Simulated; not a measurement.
Lr89+, configuration [Ne] 3s2 3p2.

All-electron calculation, scalar-relativistic Kohn-Sham, SCAN, spin-polarised, spherical densities, finite nucleus; open shells are filled with parallel spins first (spin-orbit coupling, left out, can overturn this in heavy ions); meta-GGA in the generalised Kohn-Sham scheme; Fermi nuclear charge, rms radius 5.95 fm (estimated from 0.836 A^(1/3) + 0.57 fm). Program: a radial shooting solver on a logarithmic mesh with Libxc functionals.

Energy parts (eV):
total: -704385.32
kinetic: 939377.56
electron-nucleus: -1683650.23
Hartree: 46611.17
exchange-correlation: -6723.82

Orbitals (lengths in bohr, moments of r in powers of bohr; r(90%) holds 90 % of the orbital's charge):
orbital  occ.  eigenvalue (eV)      <r>  r(90%)
1s up       1        -163193.7  0.01142  0.0215
1s down     1        -163179.7  0.01142  0.0215
2s up       1        -39067.45  0.04745  0.0745
2s down     1        -39057.57  0.04745  0.0745
2p up       3        -32803.73  0.04571  0.0748
2p down     3        -32789.10  0.04570  0.0748
3s up       1        -15672.72   0.1169   0.171
3s down     1        -15616.49   0.1169   0.171
3p up       2        -13879.01   0.1208   0.180

The highest occupied level is 3p up at -13879.0 eV. The density falls to 0.001 e/bohr^3 at r = 0.38 bohr. The electron density at the nucleus is 1.773e+07 e/bohr^3 (large components only). Spin moment in Bohr magnetons: 2.

Empty levels of this run are not shown, since the potential may be unsettled where no density lies.

The run behind this took 0.19 s of wall time on one thread (processor not recorded).
